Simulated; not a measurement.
The same molecule with X = F, Cl, I. PBE0-D4/def2-TZVP geometries, multiplicity 1.

Elements past krypton have def2 core potentials.

```
X    molecule  mean X–C bond length / Å  HOMO–LUMO gap (PBE/def2-TZVPP) / eV  HOMO energy (PBE/def2-TZVPP) / eV  HOMO–LUMO gap (ωB97M-V/def2-TZVPP) / eV
F  `FC1C=CC1`                     1.379                                 5.39                              -6.61                                    11.98
I  `IC1C=CC1`                     2.156                                 4.11                              -5.99                                    10.29
```

Q: Give the row for X = Cl, `ClC1C=CC1`. (Best estimate.)

A: the program gave:
| X | molecule | mean X–C bond length / Å | HOMO–LUMO gap (PBE/def2-TZVPP) / eV | HOMO energy (PBE/def2-TZVPP) / eV | HOMO–LUMO gap (ωB97M-V/def2-TZVPP) / eV |
| --- | --- | --- | --- | --- | --- |
| Cl | `ClC1C=CC1` | 1.786 | 5.21 | -6.51 | 11.79 |

From F to I the mean X–C bond length rises at each step, by 0.777 Å in all; the HOMO–LUMO gap (PBE/def2-TZVPP) falls at each step, by 1.28 eV in all; the HOMO energy (PBE/def2-TZVPP) rises at each step, by 0.62 eV in all; the HOMO–LUMO gap (ωB97M-V/def2-TZVPP) falls at each step, by 1.69 eV in all. Bonds lengthen as the atom grows down the group.

Spin–orbit coupling is left out; it splits and shifts lone-pair levels of the heavy atoms by tenths of an eV.

Positive LUMOs are unbound, so they and the gaps depend on the basis.

Wall times of runs on species here (10 atoms): PBE0-D4/def2-TZVPP single point (3 runs), 3.2 to 3.7 s each; B97M-V/def2-TZVPP single point (2 runs), 9 to 11 s each; PBE0-D4/def2-TZVP relaxation (3 runs), 25 to 47 s each; PBE0-D4/def2-TZVP vibrational analysis (2 runs), 2.1 to 3.6 min each. They ran on 2 to 4 threads of Arm Neoverse V1 (where recorded). Some hosts were shared, so the times are rough. The program was a development build.
